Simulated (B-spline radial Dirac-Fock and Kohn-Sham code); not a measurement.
## Form factor and incoherent scattering function of Fr⁵⁴⁺

System: francium as Fr⁵⁴⁺, 1s2 2s2 2p6 3s2 3p6 3d10 4s2 4p3.

Method: relativistic Hartree-Fock (Dirac-Fock) wave functions, averaged over the configuration. Computed with a radial B-spline solver. f₀ is the Fourier transform of the spherical electron density, S the Waller-Hartree incoherent function, and s = sin θ/λ. The electron scattering factor follows from the Mott-Bethe formula f_e = 0.023934 Å⁻¹·(Z − f₀)/s².

```
s (Å⁻¹)      f₀       S  f_e (Å)
      0  33.000   0.000        –
   0.05  32.980   0.021  517.166
    0.1  32.920   0.084  129.435
   0.15  32.821   0.187   57.632
    0.2  32.683   0.330   32.501
   0.25  32.507   0.511   20.868
    0.3  32.294   0.727   14.548
   0.35  32.046   0.977   10.737
    0.4  31.765   1.256    8.262
   0.45  31.452   1.563    6.565
    0.5  31.109   1.894    5.351
    0.6  30.343   2.614    3.767
    0.7  29.485   3.391    2.809
    0.8  28.554   4.201    2.186
    0.9  27.570   5.025    1.756
      1  26.552   5.846    1.447
    1.1  25.515   6.653    1.216
    1.2  24.477   7.439    1.039
    1.4  22.443   8.930    0.788
    1.6  20.525  10.311    0.621
    1.8  18.763  11.587    0.504
      2  17.166  12.771    0.418
    2.5  13.821  15.389    0.280
      3  11.190  17.620    0.202
    3.5   9.120  19.561    0.152
      4   7.561  21.260    0.119
      5   5.707  24.007    0.078
      6   4.809  26.008    0.055
```

f₀ starts at the number of electrons, 33, and has fallen to half at s ≈ 2.10 Å⁻¹. The sum of ⟨r²⟩ over the electrons is 1.087 bohr². For an ion f_e diverges as s goes to zero, because of the net charge.
